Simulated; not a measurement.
Consider the cleavage of the Si–Si bond: `[SiH3][SiH]1CC1` + ethanol → `CCO[SiH3]` + `C1C[SiH2]1`.

Program: an electronic-structure code. Geometries: PBE0-D4/def2-TZVP. ΔE: electronic, gas phase. CCSD(T)/CBS adds triple-zeta CCSD(T) − MP2 to the extrapolated MP2 energy (def2 sets, frozen cores). Functionals use def2-TZVPP. B3LYP here is the variant with VWN-RPA as its local correlation; programs differ in this. One conformer a species, not always the lowest.

CCSD(T)/CBS gives -18.5 kcal/mol.

(1) Another level gave -13.1 kcal/mol. Which?
A. B2PLYP/def2-TZVPP
B. PBE/def2-TZVPP
C. B3LYP-D4/def2-TZVPP
D. SCS-MP2/def2-TZVPP

Largest T1 diagnostic among the species: 0.012.

Answers

(1) B. PBE -13.1, SCS-MP2/def2-TZVPP -21.2, B3LYP-D4 -18.8, B2PLYP -19.9 kcal/mol.

In def2-TZVPP, CCSD(T) changes the Hartree–Fock value by +6.2 kcal/mol (the triples alone add +0.9 kcal/mol) and MP2 changes it by +4.7 kcal/mol. From PBE to PBE0 (25 % exact exchange), in def2-TZVPP and without D4, ΔE moves by −1.6 kcal/mol.

CCSD(T)/CBS has its own doubt, a few kJ/mol and more with outer-core shells, so smaller differences from it don't rank the levels.

Wall times of runs on species here (9 to 12 atoms): PBE0-D4/def2-TZVPP single point (4 runs), 2.2 to 4.7 s each; PBE0-D4/def2-TZVP vibrational analysis (3 runs), 63 s to 2 min each. They ran on 2 to 4 threads of various Arm Neoverse and Intel Xeon processors (where recorded). Some hosts were shared, and the program was a development build.
